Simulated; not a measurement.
`C[BH][AlH][SiH3]`. Charge 0, multiplicity 1.

```xyz
12

C    -1.258   -2.040   -0.171
B    -1.251   -0.640    0.513
Al    0.453    0.508    1.050
Si    1.596    1.980   -0.567
H    -1.420   -1.799   -1.237
H    -0.341   -2.628   -0.120
H    -2.113   -2.663    0.109
H    -2.335   -0.132    0.668
H     1.060    0.483    2.527
H     0.924    2.036   -1.898
H     2.993    1.511   -0.809
H     1.693    3.384   -0.067
```

Task: List the harmonic frequencies (cm⁻¹, unscaled) at PBE0-D4/def2-TZVP. (Estimate.)

Result: The calculation gave: 34, 56, 95, 131, 165, 344, 351, 403, 453, 514, 566, 604, 782, 813, 861, 933, 942, 1029, 1107, 1295, 1417, 1468, 1876, 2183, 2191, 2198, 2530, 2984, 3078, 3130.

Task: Is this a minimum?

Result: Yes, all 30 modes are real.

Task: Give the ideal-gas thermochemistry at 298.15 K and 1 bar (rigid rotor, harmonic oscillator; point group C1, symmetry number 1).

Result: Zero-point energy 206.6 kJ/mol; H(298) − E = 232.2 kJ/mol; entropy 386.7 J/(mol·K), of which translation 164.4, rotation 114.1, vibration 108.3; G(298) − E = 116.9 kJ/mol. Modes under 100 cm⁻¹ are hindered rotations or soft bends, so the harmonic entropy is rough.

Task: And at 400, 500, 600, 800 and 1000 K?

Result: 
```csv
T (K),H − E (kJ/mol),S (J/mol/K),G − E (kJ/mol)
400,246.5,427.8,75.3
500,262.5,463.5,30.7
600,280.2,495.7,-17.2
800,319.4,552.0,-122.2
1000,362.7,600.2,-237.5
```

Wall times of runs on this molecule (12 atoms): PBE0-D4/def2-TZVP relaxation, 5.3 min; PBE0-D4/def2-TZVP vibrational analysis, 9.1 min. They ran on 2 threads of AMD EPYC 7571. The hosts were shared, and the program was a development build.
